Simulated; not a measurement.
Au4+, 75 electrons, occupied as [Xe] 4f14 5d7 (the NIST ground configuration). Method: scalar-relativistic Kohn-Sham, OLYP, spin-polarised, spherical densities, point nucleus; open shells are filled with parallel spins first (spin-orbit coupling, left out, can overturn this in heavy ions); computed with a radial shooting solver on a logarithmic mesh with Libxc functionals.

X-ray form factor f0, the Fourier transform of the density (f0(0) = 75):

| sin(theta)/lambda (1/angstrom) | f0 (electrons) |
|---|---|
| 0.05 | 74.390 |
| 0.1 | 72.646 |
| 0.15 | 69.996 |
| 0.2 | 66.741 |
| 0.25 | 63.183 |
| 0.3 | 59.572 |
| 0.4 | 52.802 |
| 0.5 | 47.026 |
| 0.6 | 42.205 |
| 0.8 | 34.531 |
| 1 | 28.504 |
| 1.25 | 22.795 |
| 1.5 | 18.921 |
| 2 | 14.705 |

Run time: the calculation behind this needed 0.39 s (wall time) on one thread (processor not recorded).
